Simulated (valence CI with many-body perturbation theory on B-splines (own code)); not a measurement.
# Energy levels of Ac⁶⁺

Computed by configuration interaction combined with many-body perturbation theory (CI+MBPT): five valence electrons over a frozen Dirac-Fock core [Xe] 4f14 5d10, a basis of 9 s, 9 p, 8 d, 6 f, 3 g, 1 h functions for each j, with the one-electron correlation potential Σ1 (screened to all orders), the two-electron term Σ2, the three-electron term Σ3, Breit, model QED; selected single and double excitations, second order for the rest, scaled by the run's own slope (own B-spline code, finite nucleus).

Against measured spectra of neutral and singly charged lanthanides and actinides this method errs by a few hundred cm⁻¹ within a configuration and by up to about 5,000 between configurations. No measured levels were compared; by estimate levels hold to about 250 cm⁻¹ or 0.2 % of their energy and the worst to 1 %, as in measured heavy ions of charge 2 to 7; those with d or f electrons hold less well. Among the levels kept, up to 920 cm⁻¹ of a level comes from second order outside the variational space, and about a tenth of that is noise between levels of different J, which matters for small intervals.

Levels 1 to 35 of 35, with energies above the lowest level, (6s^2 6p1/2^2 6p3/2) J=3/2. "Leading %" is the weight of the configuration and term that name the level; weights of strongly mixed levels are sums over their largest components and can fall short, so below about 35 % the name and the second component can differ from the true leading terms, or belong to a minority configuration. In the jj column 3d3/2^4 stands for four electrons in 3d with j = 3/2. Lifetimes count E1, E2, E3, M1 and M2 decay at the calculated energies, and are blank where another channel may lead or the interval is too uncertain; long ones can be off by a factor of two.

| No. | Configuration | Term | J | E (cm⁻¹) | Leading % | Leading jj | Lifetime | Second component |
| --- | --- | --- | --- | --- | --- | --- | --- | --- |
| 1 | 6s²6p³ | ²P° | 3/2 | 0.0 | 41 | 6s^2 6p1/2^2 6p3/2 (96 %) |  | 33 % 6s²6p³ ⁴S° |
| 2 | 6s²6p³ | ⁴S° | 3/2 | 56949 | 50 | 6s^2 6p1/2 6p3/2^2 (96 %) | 257 μs | 46 % 6s²6p³ ²D° |
| 3 | 6s²6p³ | ²D° | 5/2 | 65225 | 96 | 6s^2 6p1/2 6p3/2^2 (96 %) | 1.03 ms |  |
| 4 | 6s²6p³ | ²P° | 1/2 | 77829 | 97 | 6s^2 6p1/2 6p3/2^2 (97 %) | 258 μs |  |
| 5 | 5f6s²6p² | ⁴G° | 5/2 | 135700 | 38 | 5f5/2 6s^2 6p1/2^2 (95 %) | 322 μs | 24 % 5f6s²6p² ²F° |
| 6 | 6s²6p³ | ²P° | 3/2 | 136170 | 54 | 6s^2 6p3/2^3 (94 %) | 90.8 μs | 26 % 6s²6p³ ²D° |
| 7 | 5f6s²6p² | ²F° | 7/2 | 142940 | 26 | 5f7/2 6s^2 6p1/2^2 (94 %) | 108 μs | 20 % 5f6s²6p² ⁴D° |
| 8 | 6s²6p²6d | ⁴F | 3/2 | 180640 | 35 | 6s^2 6p1/2^2 6d3/2 (89 %) | 1.86 ns | 23 % 6s²6p²6d ²D |
| 9 | 6s6p⁴ | ⁴P | 5/2 | 184730 | 52 | 6s 6p1/2^2 6p3/2^2 (64 %) | 1.49 ns | 13 % 6s6p⁴ ²D |
| 10 | 5f6s²6p² | ²G° | 7/2 | 189470 | 51 | 5f5/2 6s^2 6p1/2 6p3/2 (94 %) | 520 μs | 45 % 5f6s²6p² ⁴G° |
| 11 | 5f6s²6p² | ⁴G° | 5/2 | 190820 | 42 | 5f5/2 6s^2 6p1/2 6p3/2 (95 %) | 50.8 μs | 33 % 5f6s²6p² ²D° |
| 12 | 5f6s²6p² | ⁴F° | 3/2 | 195170 | 68 | 5f5/2 6s^2 6p1/2 6p3/2 (97 %) | 99.5 μs | 14 % 5f6s²6p² ²D° |
| 13 | 5f6s²6p² | ⁴G° | 9/2 | 195730 | 71 | 5f7/2 6s^2 6p1/2 6p3/2 (68 %) | 442 μs | 12 % 5f6s²6p² ⁴F° |
| 14 | 5f6s²6p² | ⁴D° | 7/2 | 196350 | 50 | 5f7/2 6s^2 6p1/2 6p3/2 (74 %) | 12.8 μs | 25 % 5f6s²6p² ²G° |
| 15 | 5f6s²6p² | ²G° | 9/2 | 198120 | 48 | 5f7/2 6s^2 6p1/2 6p3/2 (59 %) | 1.19 ms | 38 % 5f6s²6p² ⁴F° |
| 16 | 5f6s²6p² | ²D° | 5/2 | 199610 | 35 | 5f7/2 6s^2 6p1/2 6p3/2 (90 %) | 15.5 μs | 29 % 5f6s²6p² ⁴D° |
| 17 | 6s²6p²6d | ⁴F | 5/2 | 202160 | 21 | 6s^2 6p1/2^2 6d5/2 (64 %) | 89.4 ps | 20 % 6s6p⁴ ⁴P |
| 18 | 5f6s²6p² | ²F° | 5/2 | 203570 | 43 | 5f5/2 6s^2 6p1/2 6p3/2 (90 %) | 8.07 μs | 25 % 5f6s²6p² ⁴D° |
| 19 | 5f6s²6p² | ²F° | 7/2 | 204600 | 53 | 5f7/2 6s^2 6p1/2 6p3/2 (81 %) | 18.2 μs | 33 % 5f6s²6p² ⁴F° |
| 20 | 5f6s²6p² | ²H° | 11/2 | 204610 | 49 | 5f7/2 6s^2 6p1/2 6p3/2 (95 %) | 7.22 ms | 48 % 5f6s²6p² ⁴G° |
| 21 | 5f6s²6p² | ⁴D° | 3/2 | 207200 | 45 | 5f5/2 6s^2 6p1/2 6p3/2 (83 %) | 8.35 μs | 30 % 5f6s²6p² ²D° |
| 22 | 5f6s²6p² | ⁴D° | 1/2 | 209180 | 55 | 5f5/2 6s^2 6p1/2 6p3/2 (91 %) | 9.34 μs | 42 % 5f6s²6p² ²P° |
| 23 | 5f6s²6p² | ²G° | 9/2 | 211040 | 54 | 5f7/2 6s^2 6p1/2 6p3/2 (67 %) | 70.7 μs | 37 % 5f6s²6p² ²H° |
| 24 | 5f6s²6p² | ²F° | 7/2 | 211220 | 46 | 5f5/2 6s^2 6p1/2 6p3/2 (61 %) | 4.13 μs | 41 % 5f6s²6p² ²G° |
| 25 | 6s6p⁴ | ²S | 1/2 | 211540 | 42 | 6s 6p1/2^2 6p3/2^2 (78 %) | 492 ps | 40 % 6s6p⁴ ⁴P |
| 26 | 6s6p⁴ | ²D | 3/2 | 212530 | 27 | 6s 6p1/2^2 6p3/2^2 (67 %) | 130 ps | 26 % 6s6p⁴ ⁴P |
| 27 | 5f6s²6p² | ²D° | 3/2 | 215410 | 62 | 5f7/2 6s^2 6p1/2 6p3/2 (83 %) | 3.53 μs | 28 % 5f6s²6p² ²P° |
| 28 | 5f6s²6p² | ²F° | 5/2 | 216120 | 58 | 5f7/2 6s^2 6p1/2 6p3/2 (94 %) | 5.43 μs | 25 % 5f6s²6p² ²D° |
| 29 | 6s²6p²7s | ⁴P | 1/2 | 236590 | 46 | 6s^2 6p1/2^2 7s (88 %) | 72.1 ps | 22 % 6s²6p²7s ²S |
| 30 | 6s²6p²6d | ²F | 5/2 | 239690 | 45 | 6s^2 6p1/2 6p3/2 6d3/2 (92 %) | 1.40 ns | 43 % 6s²6p²6d ⁴F |
| 31 | 6s²6p²6d | ⁴F | 3/2 | 240070 | 29 | 6s^2 6p1/2 6p3/2 6d3/2 (87 %) | 371 ps | 27 % 6s²6p²6d ⁴D |
| 32 | 6s²6p²6d | ⁴D | 1/2 | 241160 | 69 | 6s^2 6p1/2 6p3/2 6d3/2 (88 %) | 348 ps | 14 % 6s²6p²6d ²P |
| 33 | 6s6p⁴ | ⁴P | 3/2 | 243930 | 36 | 6s^2 6p1/2 6p3/2 6d5/2 (50 %) | 2.15 ns | 26 % 6s²6p²6d ²P |
| 34 | 6s²6p²6d | ⁴F | 7/2 | 246110 | 52 | 6s^2 6p1/2 6p3/2 6d3/2 (70 %) | 2.82 ns | 29 % 6s²6p²6d ²G |
| 35 | 6s²6p²6d | ⁴D | 7/2 | 248920 | 49 | 6s^2 6p1/2 6p3/2 6d5/2 (84 %) | 5.36 ns | 31 % 6s²6p²6d ²F |

The ionisation energy to 6s²6p² ³P0 of the next ion comes out as 79.973 eV (NIST: 79 ± 2 eV (theoretical)). All 35 levels together are meant to be complete up to 249690 cm⁻¹.

Timing: the run behind this took 7.2 min of wall time on one thread of Arm Neoverse N1. The host was shared, so the time is rough.
